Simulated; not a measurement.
Ac41+, configuration [Kr] 4d10 4f2. All-electron calculation, scalar-relativistic Kohn-Sham, r2SCAN, spin-polarised, spherical densities, finite nucleus; open shells are filled with parallel spins first (spin-orbit coupling, left out, can overturn this in heavy ions); meta-GGA in the generalised Kohn-Sham scheme; Fermi nuclear charge, rms radius 5.6697 fm. Program: a radial shooting solver on a logarithmic mesh with Libxc functionals. Some entries of the table are withheld. Estimate them.

orbital,occ.,eigenvalue (hartree),r(max) (bohr)
1s down,1,-3999.728,0.008616
1s up,1,-3999.727,0.008616
2s up,1,-791.4086,0.05078
2s down,1,-791.4059,0.05078
2p up,3,-674.9413,0.04303
2p down,3,-674.9380,0.04303
3s up,1,-244.8078,0.1432
3s down,1,-244.6411,0.1431
3p up,3,-211.9614,0.1450
3p down,3,-211.7872,0.1449
3d up,5,-182.2018,0.1185
3d down,5,-182.0680,0.1184
4s up,1,-102.5316,0.3111
4s down,1,-102.3125,0.3112
4p up,3,-90.93133,0.3271
4p down,3,-90.72848,0.3272
4d up,5,(1),(2)
4d down,5,(3),(4)
4f up,2,-67.75496,0.2717
4f down,0,-67.49647,0.2719

Answer. 
(1) 4d up eigenvalue (hartree): -79.19688
(2) 4d up r(max) (bohr): 0.3244
(3) 4d down eigenvalue (hartree): -78.98734
(4) 4d down r(max) (bohr): 0.3246

Time and hardware: the calculation behind this took 0.18 s on one thread (processor not recorded).
